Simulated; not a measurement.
Al(NCMe)H3 (C₂H₆AlN). Total charge 0; singlet. Geometry relaxed at r2SCAN-D4/def2-SVP.

| atom | x (Å) | y (Å) | z (Å) |
| --- | --- | --- | --- |
| Al1 | 1.336 | -1.942 | -0.461 |
| N2 | 0.218 | -0.304 | -0.077 |
| C3 | -0.428 | 0.630 | 0.146 |
| C4 | -1.235 | 1.795 | 0.426 |
| H5 | -0.840 | 2.664 | -0.120 |
| H6 | -1.219 | 2.010 | 1.505 |
| H7 | -2.274 | 1.613 | 0.112 |
| H8 | 0.517 | -3.020 | 0.399 |
| H9 | 2.743 | -1.446 | 0.125 |
| H10 | 1.180 | -2.000 | -2.056 |

(1) Estimate the harmonic wavenumbers at RKS r2SCAN-D4/def2-SVP (unscaled). Is this a minimum?

Results:

(1) 23i, 101, 102, 321, 385, 385, 528, 528, 749, 765, 765, 984, 1027, 1027, 1371, 1428, 1428, 1859, 1860, 1878, 2402, 3051, 3162, 3162 cm⁻¹. Yes, no mode is imaginary beyond noise. Zero-point energy 175.1 kJ/mol. Run time 69 s (4 threads of Arm Neoverse N1 on a shared host).
